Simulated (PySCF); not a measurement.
Isomers of C2H4BN. All species are isolated molecules in the gas phase. One relaxed conformer stands for each flexible species; it need not be the lowest. Strings in code marks are SMILES. All members: neutral, multiplicity 1. Level: TPSSh-D3(BJ)/def2-TZVP // CAM-B3LYP-D3(BJ)/def2-TZVP (PySCF), beside PBE-D3(BJ)/def2-TZVP // CAM-B3LYP-D3(BJ)/def2-TZVP (PySCF) at the same geometries.  Orbital energies are measured against the vacuum level.

| species | HOMO, PBE (eV) | HOMO, TPSSh-D3(BJ) (eV) |
|---|---|---|
| `CBC#N` | -8.09 | -8.72 |
| `BNC#C` (H–B–N–C torsion 0°) | -6.17 | -6.59 |
| `NC1=CB1` (H–N–C–C torsion 0°) | -6.05 | -6.48 |
| `BC#CN` | -6.00 | -6.41 |
| `[H]/N=C\C=B` (B–C–C–N torsion 180°) | -5.95 | -6.34 |
| `[H]/N=C\B=C` (C–B–C–N torsion 3°) | -5.92 | withheld |
| `B=NC=C` (B–N–C–C torsion 180°) | -5.86 | -6.22 |
| `[H]/B=C/N=C` (B–C–N–C torsion 180°) | -5.50 | -5.83 |

Question: Fit y = a + b·x, y being the HOMO at the first level, to the 7 complete rows by least squares, with x = the PBE value in eV. Give a, b and the rms residual, and predict the withheld value.

Answer: Means of the 7 rows: x̄ = -6.2314, ȳ = -6.6557 eV. Σ(x − x̄)² = 4.2967 and Σ(x − x̄)(y − ȳ) = 4.784, so b = 1.113 and a = ȳ − b·x̄ = 0.280 eV. The rms residual is 0.015 eV. At x = -5.92 the line gives -6.31 eV. The run for `[H]/N=C\B=C` (C–B–C–N torsion 3°) gave -6.32 eV, so the line is off by 0.01 eV, within twice the rms residual.

Codes: PySCF.
